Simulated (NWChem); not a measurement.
|  | SMILES | formula | geometry optimised at |
|---|---|---|---|
| A | C=CBr | C2H3Br | B3LYP/6-31G* (spherical d) |
| B | B[SeH] | BH3Se | PBE-D3(BJ)/def2-SVP |
| C | Cl[Te]Cl | TeCl2 | PBE0/def2-SVP |
| D | [GaH2][SeH] | GaH3Se | PBE0/def2-SVP |

Question: Rank by static isotropic polarisability, lowest first, as NWChem gives it at PBE/def2-SVPD; def2 core potentials past Kr.

Answer: B (46.7 bohr³), A (49.4 bohr³), D (64.7 bohr³), C (71.9 bohr³)
